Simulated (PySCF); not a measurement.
[Ag(CO)3]+, C3AgO3 (charge +1 and singlet state).
Bonds: Ag1–C2, Ag1–C4, Ag1–C6, C2–O3, C4–O5, C6–O7.

Theory: PBE0-D3(BJ)/def2-SVP geometry optimisation, gas phase, def2 core potentials past Kr in PySCF 2.14.0.

**Question.** What internal coordinates does the optimisation give?

**Answer.** 
| bond | length (Å) |
| --- | --- |
| Ag1–C2, Ag1–C4, Ag1–C6 | 2.185 |
| C2–O3, C4–O5, C6–O7 | 1.119 |

Bonds in one row agree within 0.01 Å and their mean is given. A selection of angles:
| angle | degrees |
| --- | --- |
| C2–Ag1–C4 | 119.3 |
| C4–Ag1–C6 | 121.3 |
| Ag1–C2–O3 | 179.8 |

Ag1 (silver bonded to 3 C) is planar (angles 121.3°, 119.4° and 119.3°, sum 360.0°, 0.00 Å off the plane of its three neighbours). The 7 heavy atoms lie in one plane (0.002 Å rms). All 3 C–O bonds measure 1.119 Å. All 3 Ag–C bonds measure 2.183 to 2.187 Å.

PBE0-D3(BJ)/def2-SVP frequencies: not computed here.

The PBE0-D3(BJ)/def2-SVP geometry optimisation behind this (7 atoms in its input) took 39 s (wall time) on one thread (processor not recorded).
